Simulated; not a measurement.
A set of 12 reactions (ligand exchange), with CCSD(T)/CBS values in kJ/mol:

```
                                                                               reaction      ΔE
              `C=[C]([GaH2])[GaH][F]` + `CC(C)N` → `CC(C)[NH][GaH][F]` + `C=[CH][GaH2]`   -44.0
                                     `[Cl][SbH2]` + `O[SiH3]` → `[SiH3][O][SbH2]` + HCl    51.7
                                      `C=C[Si](N)(N)Cl` + NH₃ → `N[Si](N)(N)Cl` + `C=C`   -53.0
                                       `C[CH2][Ge][OH]` + CH₃OH → `C[O][Ge][OH]` + `CC`  -121.8
                                   `CB(F)[SiH2]F` + `C[SeH]` → `C[Se]B(C)F` + `F[SiH3]`  -103.5
                                            `FCO[SiH2]F` + `CBO` → `CBO[SiH2]F` + `OCF`    -1.5
`[CH3][Al-]1([CH3])[O]C=CC=[O+]1` + `OB(O)S` → `[CH3][Al]([CH3])[S]B(O)O` + `O=C/C=C\O`   136.5
                        `[CH3][Ga]([SiH3])[SH]` + CH₃OH → `CO[SiH3]` + `[CH3][GaH][SH]`   -64.1
                          `O[B](O[SiH3])[AlH][F]` + HBr → `OB(Br)O[SiH3]` + `[F][AlH2]`  -117.4
                              `N[SiH2]F` + `N[Si](O)(F)F` → `N[SiH2]O[Si](N)(F)F` + H–F    25.5
                   `C=C(Cl)[SiH2][AlH2]` + `O=C[TeH]` → `O=C[Te][SiH2][AlH2]` + `C=CCl`   -75.2
                                                   `BBr` + `C=C(N)O` → `BOC(=C)N` + HBr   -36.5
```

Program: an electronic-structure code. Geometries: PBE0-D4/def2-TZVP. ΔE: electronic, gas phase. CCSD(T)/CBS is the MP2 limit (def2-TZVPP, def2-QZVPP) plus CCSD(T) − MP2 in def2-TZVPP, frozen cores. This one scheme is used for every species. Functionals use def2-TZVPP. B3LYP here is the variant with VWN-RPA as its local correlation; programs differ in this. def2 core potentials past Kr. For Br, Ga, Ge, Sb, Se, Te outer-core shells are correlated without core-valence functions, which leaves a few kJ/mol of doubt a bond. Scalar relativity is left out up to krypton. One conformer a species, not always the lowest. Close contacts that the SMILES don't draw, and that count in the energies: Al···Cl 2.59 Å in `C=C(Cl)[SiH2][AlH2]`; Al···Te 2.86 Å in `O=C[Te][SiH2][AlH2]`.

Give the mean, mean absolute and largest difference (level minus CCSD(T)/CBS, kJ/mol) for: PBE-D4, PBE0-D4, B3LYP-D4, ωB97X-V, ωB97M-V, B2PLYP, PBE, PBE0, B3LYP, HF/def2-TZVPP, SCS-MP2/def2-TZVPP, CCSD/def2-TZVPP, CCSD(T)/def2-TZVPP, CCSD/CBS(def2). (An estimate is asked.)

The calculation gave: 
| level | mean | mean absolute | largest |
| --- | --- | --- | --- |
| PBE-D4 | 3.3 | 7.4 | -20.5 |
| PBE0-D4 | 2.9 | 4.5 | 13.5 |
| B3LYP-D4 | 1.0 | 4.3 | 9.4 |
| ωB97X-V | 2.0 | 4.1 | 12.0 |
| ωB97M-V | 1.2 | 3.6 | 9.4 |
| B2PLYP | 0.2 | 4.5 | -11.3 |
| PBE | 4.1 | 8.5 | -23.1 |
| PBE0 | 3.6 | 5.8 | 11.8 |
| B3LYP | 2.3 | 6.7 | 14.7 |
| HF/def2-TZVPP | 1.4 | 13.0 | 37.2 |
| SCS-MP2/def2-TZVPP | -1.7 | 4.5 | -11.1 |
| CCSD/def2-TZVPP | 1.0 | 3.3 | 9.7 |
| CCSD(T)/def2-TZVPP | 0.3 | 2.2 | 7.0 |
| CCSD/CBS(def2) | 0.7 | 2.1 | 7.0 |

The largest T1 diagnostic in the set is 0.018, for `O=C/C=C\O` (customary mark 0.02).

CCSD(T)/CBS is a level of theory with its own doubt, and the functionals carry their triple-zeta basis error, so these figures describe this set and don't rank the functionals.

Wall-clock times of runs on species here (2 to 17 atoms): PBE-D4/def2-TZVPP single point (46 runs), 0.2 to 8.5 s each on 2 to 4 threads, plus one NVIDIA H100 GPU for 5 of the runs; B3LYP-D4/def2-TZVPP single point (46 runs), 0.25 to 15 s each on 2 to 4 threads, plus one NVIDIA H100 GPU for 5 of the runs; B97M-V/def2-TZVPP single point (36 runs), 0.45 to 18 s each on 2 to 4 threads, plus one NVIDIA H100 GPU for one of the runs; CCSD(T)/def2-QZVPP single point (13 runs), 0.75 s to 4.8 min each on 2 to 4 threads, plus one NVIDIA H100 GPU for 2 of the runs; CCSD(T)/def2-TZVPP single point (46 runs), 0.25 s to 8.1 min each on 2 to 4 threads, plus one NVIDIA H100 GPU for 8 of the runs; PBE0-D4/def2-TZVP vibrational analysis (35 runs), 1.2 s to 5.4 min each on 2 to 4 threads, plus one NVIDIA H100 GPU for 2 of the runs. They ran on various AMD EPYC, Arm Neoverse and Intel Xeon processors (where recorded). Some hosts and some GPUs were shared, and the program was a development build.
